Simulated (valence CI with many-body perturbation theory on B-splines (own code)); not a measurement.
# Sg⁷⁴⁺: E2, M1 decay

Computed by relativistic CI+MBPT: four valence electrons over a frozen Dirac-Fock core [Ar] 3d10, radial functions for each j: 11 s, 11 p, 9 d, 7 f, 5 g, 2 h, 1 i, with the one-electron correlation potential Σ1, the two-electron term Σ2, the three-electron term Σ3, Breit, model QED; selected CI, second order for the rest (own B-spline code, finite nucleus).

The last digits are not significant, and no measured levels were compared; by estimate large intervals hold to a few tenths of a per cent, small ones and those within an open d or f shell to about a per cent.

Lines 1 to 15 of 15 in falling wavelength, among levels below 2057.7 eV, chosen from the decays that carry over 1 % of a level's rate. Wavelengths and rates use the calculated energies. Electric multipoles are in the length gauge, E1 and E2 with the static RPA response of the core. S is in atomic units (e²a₀⁴ for E2 and M2, e²a₀⁶ for E3), for M1 in squared Bohr magnetons. Weak lines are less certain than strong ones. Lines between different terms over intervals too small for the method are left out, as are lines whose strength nearly cancels.

Levels are named by their leading jj configuration (3d3/2^4 stands for four electrons in 3d with j = 3/2), which in mixed levels can hold well under half, so a name can repeat and another be missing. Letters in brackets count levels of one name in rising energy.

```tsv
λ vac (nm)	Upper	Lower	Type	A (s⁻¹)	S (a.u.)
1.902	(4s 4p1/2 4p3/2 4d5/2) J=4 [a]	(4s 4p1/2^2 4d5/2) J=3	M1	1.40e+09	3.21e+00
1.840	(4s^2 4p3/2 4d5/2) J=4	(4s^2 4p1/2 4d5/2) J=3	M1	1.36e+09	2.82e+00
1.840	(4s^2 4p3/2 4d5/2) J=4	(4s^2 4p1/2 4d5/2) J=3	E2	1.42e+08	2.41e-03
1.834	(4s^2 4p3/2 4d5/2) J=4	(4s^2 4p1/2 4d5/2) J=2	E2	2.60e+08	4.33e-03
1.816	(4s^2 4p1/2 4p3/2) J=1	(4s^2 4p1/2^2) J=0	M1	1.77e+09	1.18e+00
1.804	(4s^2 4p3/2^2) J=2	(4s^2 4p1/2 4p3/2) J=2	M1	1.28e+09	1.40e+00
1.804	(4s^2 4p3/2^2) J=2	(4s^2 4p1/2 4p3/2) J=2	E2	5.34e+08	4.55e-03
1.799	(4s^2 4p1/2 4p3/2) J=2	(4s^2 4p1/2^2) J=0	E2	3.56e+08	2.99e-03
1.787	(4s^2 4p3/2^2) J=2	(4s^2 4p1/2 4p3/2) J=1	M1	1.29e+09	1.36e+00
1.762	(4s^2 4p3/2^2) J=0	(4s^2 4p1/2 4p3/2) J=2	E2	9.82e+08	1.49e-03
1.746	(4s^2 4p3/2^2) J=0	(4s^2 4p1/2 4p3/2) J=1	M1	2.88e+09	5.68e-01
1.082	(4s 4p1/2 4p3/2 4d3/2) J=4	(4s^2 4p1/2 4p3/2) J=2	E2	3.95e+09	4.71e-03
1.073	(4s 4p1/2^2 4d3/2) J=2	(4s^2 4p1/2^2) J=0	E2	4.62e+09	2.94e-03
0.9006	(4s^2 4p3/2^2) J=2	(4s^2 4p1/2^2) J=0	E2	9.22e+08	2.44e-04
0.8859	(4s^2 4p1/2 4f5/2) J=2	(4s^2 4p1/2^2) J=0	E2	1.42e+10	3.45e-03
```

Time and hardware: the run behind this took 3 min of wall time on one thread of Arm Neoverse V2. The host was shared with other jobs, which can slow a run.
